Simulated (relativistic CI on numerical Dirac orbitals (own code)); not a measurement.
Db³⁺ (6d2) in a crystal field

Calculated by Dirac-Coulomb-Breit CI, KLI orbitals optimised for each configuration, model QED, valence Slater integrals scaled by 0.65, one configuration in a parametric crystal field (own radial code).

Field parameters in Wybourne normalisation: D4h B²₀ = −7Ds, B⁴₀ = 21(Dq − Dt), B⁴₄ = 21√(5/14) Dq. The field is a parameter set, without covalency.

S and J are read from ⟨S²⟩ = S(S + 1) and ⟨J²⟩ = J(J + 1) of each level; they are not fictitious spins.

D4h, 10Dq = 30050, Ds = -1500, Dt = 570 cm⁻¹, the lowest 10 levels:

| E (cm⁻¹) | Degeneracy | Irrep | S | J |
| --- | --- | --- | --- | --- |
| 0.0 | 1 | B1 | 0.98 | 2.44 |
| 61.9 | 1 | A1 | 0.66 | 2.83 |
| 306 | 1 | B2 | 0.97 | 2.58 |
| 1519 | 2 | E | 0.92 | 2.67 |
| 5418 | 1 | A2 | 1.00 | 3.22 |
| 7463 | 1 | A1 | 0.60 | 2.93 |
| 9026 | 2 | E | 0.55 | 3.18 |
| 10192 | 1 | A1 | 0.92 | 3.10 |
| 11800 | 2 | E | 0.81 | 3.21 |
| 16681 | 1 | B2 | 0.17 | 3.18 |

D4h, 10Dq = 30050, Ds = -1090, Dt = 570 cm⁻¹, the lowest 10 levels:

```tsv
E (cm⁻¹)	Degeneracy	Irrep	S	J
0.0	1	B1	0.97	2.44
323	1	B2	0.96	2.58
511	1	A1	0.73	2.79
1440	2	E	0.92	2.65
5483	1	A2	1.00	3.23
7948	1	A1	0.53	2.88
8775	2	E	0.70	3.17
9289	1	A1	0.90	3.18
11132	2	E	0.67	3.23
15574	1	B2	0.18	3.19
```

D4h, 10Dq = 30050, Ds = -680, Dt = 570 cm⁻¹, the lowest 16 levels:

```csv
E (cm⁻¹),Degeneracy,Irrep,S,J
0.0,1,B1,0.97,2.45
342,1,B2,0.96,2.58
791,1,A1,0.79,2.73
1332,2,E,0.92,2.63
5555,1,A2,1.00,3.23
8167,1,A1,0.77,2.82
8332,2,E,0.85,3.17
8795,1,A1,0.62,3.28
10698,2,E,0.49,3.25
14477,1,B2,0.18,3.20
14942,1,B1,0.15,3.12
22768,1,A1,0.33,3.01
27705,1,B1,1.00,3.21
27925,2,E,0.97,3.12
31873,2,E,0.99,2.37
31902,1,B2,0.93,2.98
```

D4h, 10Dq = 30050, Ds = -270, Dt = 570 cm⁻¹, the lowest 10 levels:

| E (cm⁻¹) | Degeneracy | Irrep | S | J |
| --- | --- | --- | --- | --- |
| 0.0 | 1 | B1 | 0.96 | 2.46 |
| 364 | 1 | B2 | 0.95 | 2.57 |
| 885 | 1 | A1 | 0.85 | 2.66 |
| 1184 | 2 | E | 0.92 | 2.60 |
| 5636 | 1 | A2 | 1.00 | 3.23 |
| 7548 | 1 | A1 | 0.89 | 3.05 |
| 7732 | 2 | E | 0.94 | 3.18 |
| 9286 | 1 | A1 | 0.39 | 3.12 |
| 10487 | 2 | E | 0.36 | 3.25 |
| 13395 | 1 | B2 | 0.19 | 3.21 |

D4h, 10Dq = 30050, Ds = 140, Dt = 570 cm⁻¹, the lowest 10 levels:

| E (cm⁻¹) | Degeneracy | Irrep | S | J |
| --- | --- | --- | --- | --- |
| 0.0 | 1 | B1 | 0.96 | 2.47 |
| 389 | 1 | B2 | 0.95 | 2.57 |
| 779 | 1 | A1 | 0.89 | 2.59 |
| 982 | 2 | E | 0.92 | 2.58 |
| 5728 | 1 | A2 | 1.00 | 3.23 |
| 6942 | 1 | A1 | 0.89 | 3.13 |
| 7075 | 2 | E | 0.98 | 3.19 |
| 9906 | 1 | A1 | 0.30 | 3.09 |
| 10418 | 2 | E | 0.29 | 3.25 |
| 12333 | 1 | B2 | 0.21 | 3.22 |

The free-ion ground term has S = 1. Every field shown keeps that spin.

Levels of this model without a field, named by their leading LS term (the scale mimics covalency, so terms lie below those of the real free ion): 3F_2 0, 3F_3 7813, 3P_0 9178, 3F_4 12822, 3P_2 12857, 3P_1 14267, 1G_4 20834, 3P_2 22842 cm⁻¹.
